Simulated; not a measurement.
Bh, configuration [Rn] 5f14 6d5.5 7s1.5 (fractional occupations, a model configuration).

Calculated with a radial shooting solver on a logarithmic mesh with Libxc functionals: scalar-relativistic Kohn-Sham, PBE, spin-polarised, spherical densities, finite nucleus; open shells are filled with parallel spins first (spin-orbit coupling, left out, can overturn this in heavy ions); Fermi nuclear charge, rms radius 5.97 fm (estimated from 0.836 A^(1/3) + 0.57 fm).

Energy parts (eV):
total: -1128724.71
kinetic: 1439553.37
electron-nucleus: -2959625.40
Hartree: 408363.91
exchange-correlation: -17016.59

Orbitals (lengths in bohr, moments of r in powers of bohr; <r^-3> diverges for s and p1/2; r(90%) holds 90 % of the orbital's charge):
orbital  occ.  eigenvalue (eV)      <r^2>  r(90%)   <1/r>  <r^-3>
1s up       1        -169863.0  0.0001649  0.0202   166.8       -
1s down     1        -169863.0  0.0001649  0.0202   166.8       -
2s up       1        -33815.74   0.002412  0.0707   39.42       -
2s down     1        -33815.64   0.002412  0.0707   39.42       -
2p up       3        -26209.72   0.002397  0.0725   29.47   93240
2p down     3        -26209.64   0.002397  0.0725   29.47   93240
3s up       1        -8938.844    0.01559   0.172   14.21       -
3s down     1        -8938.813    0.01559   0.172   14.21       -
3p up       3        -6894.137    0.01808   0.187   11.50   24050
3p down     3        -6894.106    0.01808   0.187   11.50   24050
3d up       5        -5527.314    0.01533   0.177   10.43    2257
3d down     5        -5527.250    0.01533   0.177   10.43    2257
4s up       1        -2479.393    0.06995   0.356   6.228       -
4s down     1        -2479.316    0.06995   0.356   6.228       -
4p up       3        -1816.252    0.08629   0.397   5.191    6832
4p down     3        -1816.183    0.08629   0.397   5.191    6832
4d up       5        -1295.440    0.09306   0.419   4.662   600.5
4d down     5        -1295.356    0.09306   0.419   4.662   600.5
4f up       7        -793.4117    0.08546   0.415   4.313   140.4
4f down     7        -793.3328    0.08546   0.415   4.313   140.4
5s up       1        -606.8663     0.2757   0.698   2.926       -
5s down     1        -606.6783     0.2757   0.698   2.926       -
5p up       3        -389.5606     0.3641   0.807   2.433    1872
5p down     3        -389.4010     0.3641   0.807   2.433    1871
5d up       5        -204.6527     0.4776   0.938   2.063   142.0
5d down     5        -204.4971     0.4772   0.937   2.063   142.1
6s up       1         -96.8639      1.243    1.49   1.277       -
6s down     1         -95.9688      1.229    1.48   1.285       -
6p up       3         -43.6335      2.018    1.93  0.9719   315.5
6p down     3         -41.8114      1.977    1.91  0.9843   326.0
5f up       7         -35.3858     0.8222    1.28   1.571   21.42
5f down     7         -34.9462     0.8074    1.27   1.579   21.63
7s up       1          -7.8404      9.210    4.18  0.4427       -
7s down   0.5          -5.5481      10.52    4.53  0.4183       -
6d up       5          -4.9317      5.823    3.46  0.5870   10.16
6d down   0.5          -2.3761      6.852    3.82  0.5694   9.818
7p up       0          -1.3881      27.31    7.45  0.2609   16.99

The highest occupied level is 6d down at -2.376 eV. The density falls to 0.001 e/bohr^3 at r = 4.68 bohr.

Timing: the calculation behind this took 0.42 s (wall time) on one thread (processor not recorded).
